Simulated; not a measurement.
Reactions of `C[S][Ge][F]`.

Computed with an electronic-structure code on PBE0-D4/def2-TZVP structures; ΔE is electronic, products minus reactants. CCSD(T)/CBS adds triple-zeta CCSD(T) − MP2 to the extrapolated MP2 energy (def2 sets, frozen cores). This one scheme is used for every species, atoms too. DFT in def2-TZVPP. No spin–orbit coupling; open shells (•) take unrestricted orbitals. Spin–orbit coupling would lower the free atoms: a little for C, F, S; clearly for Ge. Bonds to Ge are less sure, by a few kJ/mol each and by 10 to 20 or more in all where they break to atoms, as the def2 sets lack core-valence functions. Scalar relativity is left out up to krypton. One conformer a species, not always the lowest.

| reaction | r2SCAN-D4 (kcal/mol) | CCSD(T)/CBS(def2) (kcal/mol) |
| --- | --- | --- |
| `C[S][Ge][F]` + H₂ → `C[S][GeH]` + H–F | 23.4 | 19.7 |
| `C[S][Ge][F]` + HCl → `C[S][Ge][Cl]` + H–F | -2.3 | -4.0 |
| `C[S][Ge][F]` + H₂O → `C[S][Ge][OH]` + H–F | 7.8 | 6.2 |
| `C[S][Ge][F]` + H–F → `[F][Ge][F]` + CH₃SH | -5.4 | -5.0 |
| `C[S][Ge][F]` + H₂S → `[F][Ge][SH]` + CH₃SH | 0.9 | 0.6 |
| `C[S][Ge][F]` → C• + F• + Ge• + 3 H• + S• | 590.3 | 587.6 |
| `C[S][Ge][F]` + `O[SiH3]` → `[F][Ge][O][SiH3]` + CH₃SH | -1.3 | -3.3 |
| `C[S][Ge][F]` + H₂ → `[F][GeH]` + CH₃SH | 29.1 | 26.2 |
| `C[S][Ge][F]` + `CC(C)(C)O` → `CC(C)(C)[O][Ge][F]` + CH₃SH | 1.0 | -0.8 |
| `C[S][Ge][F]` + NH₃ → `C[S][Ge][NH2]` + H–F | 13.2 | 10.1 |

Largest T1 diagnostic: 0.015, for `[F][Ge][F]`.

Wall times of runs on species here: PBE0-D4/def2-TZVP vibrational analysis (16 runs), 0.15 s to 2.2 min each. They ran on 2 to 4 threads of various AMD EPYC, Arm Neoverse and Intel Xeon processors (where recorded), plus one NVIDIA H100 GPU for one of the runs. Some shared hosts and GPUs; development build.
